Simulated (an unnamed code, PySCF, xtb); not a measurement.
Energy difference R1 + R2 → P1, each structure at its B3LYP-D3(BJ)/def2-TZVP stationary point, reached from a drawn start (curvature not checked).
R1, HCl (SMILES Cl) (charge 0, multiplicity 1):
```tsv
atom	x (Å)	y (Å)	z (Å)
Cl	0.0000	0.0000	0.6410
H	0.0000	0.0000	-0.6410
```
R2, NH3 (SMILES N) (charge 0, multiplicity 1):
```xyz
4

N      0.0000     0.0000     0.2791
H      0.0000     0.9428    -0.0931
H      0.8165    -0.4714    -0.0931
H     -0.8165    -0.4714    -0.0931
```
P1, ClH4N (SMILES Cl.N) (charge 0, multiplicity 1):
```xyz
6

N      0.000     0.000    -0.622
H      0.948     0.000    -0.980
H     -0.474     0.821    -0.980
H     -0.474    -0.821    -0.980
H      0.000     0.000     1.111
Cl     0.000     0.000     2.453
```

```csv
level,reaction energy (kcal/mol),"minus MP2/CBS(aug-cc-pV(T+d)Z, aug-cc-pV(Q+d)Z) + ΔCCSD(T)/aug-cc-pV(T+d)Z"
GFN1-xTB,-8.53,-0.21
GFN2-xTB,-9.29,-0.97
HF/aug-cc-pV(D+d)Z,-4.79,3.52
HF/aug-cc-pV(Q+d)Z,-3.90,4.41
PBE-D3(BJ)/def2-TZVPPD,-11.46,-3.15
BLYP/def2-TZVPPD,-8.45,-0.13
BLYP-D4/def2-TZVPPD,-9.98,-1.66
revPBE/def2-TZVPPD,-8.39,-0.07
revPBE-D3(BJ)/def2-TZVPPD,-10.23,-1.92
revPBE-D4/def2-TZVPPD,-10.40,-2.08
r2SCAN/def2-TZVPPD,-10.37,-2.06
r2SCAN-D4/def2-TZVPPD,-10.57,-2.26
B97M-V/def2-TZVPPD,-8.87,-0.56
B3LYP-D3(BJ)/def2-TZVPPD,-9.73,-1.42
B3LYP-D4/def2-TZVPPD,-9.60,-1.28
PBE0/def2-TZVPPD,-9.86,-1.54
PBE0-D3(BJ)/def2-TZVPPD,-10.55,-2.24
PBE0-D4/def2-TZVPPD,-10.49,-2.17
BHLYP/def2-TZVPPD,-7.90,0.42
BHLYP-D3(BJ)/def2-TZVPPD,-8.86,-0.54
BHLYP-D4/def2-TZVPPD,-8.74,-0.43
M06-2X/def2-TZVPPD,-8.77,-0.45
CAM-B3LYP/def2-TZVPPD,-8.85,-0.54
CAM-B3LYP-D3(BJ)/def2-TZVPPD,-9.50,-1.18
CAM-B3LYP-D4/def2-TZVPPD,-9.50,-1.18
wB97M-V/def2-TZVPPD,-8.45,-0.14
B2PLYP/def2-TZVPPD,-8.44,-0.13
B2PLYP-D3(BJ)/def2-TZVPPD,-9.04,-0.72
B2PLYP-D4/def2-TZVPPD,-8.96,-0.65
MP2/aug-cc-pV(D+d)Z,-9.56,-1.24
MP2/aug-cc-pV(T+d)Z,-9.03,-0.72
MP2/aug-cc-pV(Q+d)Z,-9.09,-0.78
"MP2/CBS(aug-cc-pV(T+d)Z, aug-cc-pV(Q+d)Z)",-9.22,-0.90
SCS-MP2/aug-cc-pV(T+d)Z,-7.65,0.66
SCS-MP2/aug-cc-pV(Q+d)Z,-7.73,0.59
CCSD/aug-cc-pV(D+d)Z,-7.85,0.47
CCSD/aug-cc-pV(T+d)Z,-7.30,1.01
CCSD(T)/aug-cc-pV(D+d)Z,-8.52,-0.21
CCSD(T)/aug-cc-pV(T+d)Z,-8.13,0.19
"MP2/CBS(aug-cc-pV(T+d)Z, aug-cc-pV(Q+d)Z) + ΔCCSD(T)/aug-cc-pV(T+d)Z",-8.31,0.00
```

 The comparison column counts from a level with limits of its own.

P less R. No zero-point or thermal terms. One arrangement of each flexible species, with no search for the lowest. No counterpoise correction.

Frozen-core correlation throughout. CBS: X⁻³ extrapolation of the correlation energy, Hartree–Fock from the larger set.

Run with the unnamed code (Gaussian basis) for Hartree–Fock, density functionals and correlated methods; PySCF for M06-2X and the D3/D4 terms; xtb for the GFN methods. All values are computed, each at the level named.

The unnamed code is an electronic-structure program.
